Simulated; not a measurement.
Ring closure by c–h transfer

Start structure (CH₇NOSi, closed shell), relaxed at PBE0-D4/def2-TZVP:

Si1  (-0.798, 0.602, -0.465)
N2  (0.592, 1.253, -1.209)
O3  (-0.680, -0.945, 0.081)
C4  (0.230, -1.330, 1.082)
H5  (1.267, -1.219, 0.745)
H6  (-1.078, 1.505, 0.685)
H7  (-1.905, 0.530, -1.443)
H8  (1.273, 1.788, -0.699)
H9  (0.943, 0.934, -2.096)
H10  (0.056, -2.380, 1.323)
H11  (0.098, -0.739, 1.997)
(Å)

The step: CH₇NOSi ([CH3][O][SiH2][NH2]) → CH₄OSi ([CH2]1[O][SiH2]1) + NH₃; bonds formed: Si1–C4, N2–H5; bonds broken: Si1–N2, C4–H5. Basis: def2-TZVPP and def2-QZVPP; cores frozen in the correlated methods. Extrapolation: Hartree–Fock as exp(−7.88 √X), correlation as X^−2.97. Energies below are by CCSD(T) at an estimated basis limit (MP2 extrapolated from triple and quadruple zeta, plus CCSD(T) − MP2 in triple zeta).

Problem. What are the electronic barrier and the energy of the step, from the start structure to the end structure? (Judge from chemistry; the value comes from the calculation.)

Solution. Computed: Barrier 304.0 kJ/mol; step energy 212.7 kJ/mol (uphill); reverse barrier, their difference, 91.3 kJ/mol. Barrier and step energy count from the start structure, the reverse barrier from the end structure.

The saddle point: One imaginary mode of 772i cm⁻¹.
```tsv
pair	start (Å)	saddle (Å)	end (Å)
Si1–C4	2.68	2.09	1.81
N2–H5	3.22	1.12	1.01
Si1–N2	1.71	1.88	2.23
C4–H5	1.10	1.77	3.39
```

Zero-point energy (harmonic, PBE0-D4): ZPE is 225.1 kJ/mol at the start and 216.1 kJ/mol at the saddle, so the barrier goes from 304.0 to 295.0 kJ/mol.

First-order rate constant out of the start structure at 298 K by transition-state theory, with harmonic vibrational free energies alone and no tunnelling: ΔA‡ = 300.3 kJ/mol, so k = (kB T/h) exp(−ΔA‡/kB T) ≈ 10^-40 s⁻¹ (an order of magnitude at best: rotation, the number of equivalent paths and anharmonicity are left out).

The T1 diagnostic stays at or below 0.013.

Labels in which every atom is bracketed show which atoms are joined, not bond orders.

For scale, one of the runs: CCSD(T)/def2-TZVPP, 233 basis functions, launched by `dft run in.yaml --threads 4 --pin off --events-out ev --progress --plain --max-ram 9574MiB`. Hardware: 4 CPU threads of an Arm Neoverse V2, shared host. Wall time 64 s; peak host memory 4.2 GiB.
